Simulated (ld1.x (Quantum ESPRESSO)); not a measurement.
How hard is this Po PAW potential?

polonium (Po), PAW, made with ld1.x (Quantum ESPRESSO) 7.5 (BLYP, scalar-relativistic). Core [Kr] 4d10 4f14, reference 5s2 5p6 5d10 6s2 6p1 (charge +3). Waves: 5s (bound): rcut 1.40, rcutus 1.55 bohr; 6s (bound): rcut 1.40, rcutus 1.55 bohr; 5p (bound): rcut 1.35, rcutus 1.60 bohr; 6p (bound): rcut 1.35, rcutus 1.60 bohr; 5d (bound): rcut 1.60, rcutus 2.15 bohr; 5d channel at -0.55 Ry: rcut 1.60, rcutus 2.15 bohr. Local part: all-electron potential smoothed inside 1.75 bohr (lloc = -1). Core correction: a·sin(br)/r model core inside 0.80 bohr. Augmentation charge: PSQ, inside the norm-conserving radii.

The pseudo-atom Hamiltonian at the reference potential is diagonalised in spherical Bessel functions j_l(qr) that vanish at 20 bohr, with q² up to the cutoff. All-electron valence levels (Ry): 5s -14.7635, 6s -3.2044, 5p -9.9243, 6p -2.2062, 5d -4.5442.

Q: How do the lowest levels (Ry) of each channel move with the cutoff, and are there ghosts?

A:

```csv
cutoff (Ry),s #1,s #2,s #3,p #1,p #2,d #1,d #2,f #1,Σ f·Δε (mRy)
8,-12.2670,-2.9248,-1.1498,-8.2868,-1.6399,-1.3596,-0.6404,-0.7874,47790.2
12,-14.1678,-3.1594,-1.2249,-9.3253,-1.8044,-2.2975,-1.0482,-0.8088,27744.2
18,-14.7149,-3.2020,-1.2419,-9.7909,-1.9169,-4.5200,-1.2190,-0.8232,1434.3
21,-14.7503,-3.2024,-1.2423,-9.8575,-1.9463,-4.5414,-1.2192,-0.8262,719.0
30,-14.7617,-3.2034,-1.2424,-9.9198,-2.0305,-4.5434,-1.2193,-0.8301,217.4
40,-14.7628,-3.2042,-1.2426,-9.9229,-2.1331,-4.5441,-1.2193,-0.8307,84.4
50,-14.7633,-3.2043,-1.2427,-9.9237,-2.1984,-4.5442,-1.2193,-0.8308,12.7
60,-14.7634,-3.2044,-1.2427,-9.9242,-2.2040,-4.5442,-1.2193,-0.8308,3.9
70,-14.7634,-3.2044,-1.2427,-9.9242,-2.2044,-4.5442,-1.2193,-0.8308,3.0
90,-14.7635,-3.2044,-1.2427,-9.9243,-2.2060,-4.5442,-1.2193,-0.8308,0.7
110,-14.7635,-3.2045,-1.2427,-9.9243,-2.2061,-4.5442,-1.2193,-0.8308,0.4
400,-14.7635,-3.2045,-1.2427,-9.9243,-2.2063,-4.5442,-1.2193,-0.8308,0.0
```

Result: no extra level below or beside the all-electron valence levels (s, p, d, f tested); 10 mRy is reached at 55 Ry and 1 mRy at 90 Ry.

Test run stopped at test 1 of 7 (negative rho).

Cost: the calculation behind this needed 3 s of wall time on one thread (processor not recorded).
